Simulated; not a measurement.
The numbers below are computed, except where a source is named.
Er3+, 65 electrons, occupied as [Xe] 4f11. Level of theory: scalar-relativistic Kohn-Sham, PBEsol, spin-polarised, spherical densities, finite nucleus; open shells are filled with parallel spins first (spin-orbit coupling, left out, can overturn this in heavy ions); Fermi nuclear charge, rms radius 5.2516 fm (a radial shooting solver on a logarithmic mesh with Libxc functionals).

Unscreened Slater integrals over Kohn-Sham orbitals (hartree). They are taken over the spin-up orbitals. Empty in this configuration: 5d.

integral,value
"F0(4f,4f)",1.2265
"F2(4f,4f)",0.57681
"F4(4f,4f)",0.36067
"F6(4f,4f)",0.25913
"F0(4f,5p)",0.75993
"F2(4f,5p)",0.25713
"G2(4f,5p)",0.13175
"G4(4f,5p)",0.10195
"F0(4f,5s)",0.85567
"G3(4f,5s)",0.15624
"F0(4f,5d)",0.55929
"F2(4f,5d)",0.13807
"F4(4f,5d)",0.067287
"G1(4f,5d)",0.065563
"G3(4f,5d)",0.052709
"G5(4f,5d)",0.040019
"F0(5p,5p)",0.63133
"F2(5p,5p)",0.34073
"F0(5p,5s)",0.67574
"G1(5p,5s)",0.45130
"F0(5p,5d)",0.50665
"F2(5p,5d)",0.24493
"G1(5p,5d)",0.28683
"G3(5p,5d)",0.17698
"F0(5s,5s)",0.73411
"F0(5s,5d)",0.52621
"G2(5s,5d)",0.17958
"F0(5d,5d)",0.43867
"F2(5d,5d)",0.23006
"F4(5d,5d)",0.15210

Derived for the open shells (J is the average intra-shell exchange parameter used in DFT+U). 4f: F4/F2 = 0.625, F6/F2 = 0.449, J = (286 F2 + 195 F4 + 250 F6)/6435 = 0.04663 hartree.

Timing: the run behind this needed 0.31 s on one thread (processor not recorded).
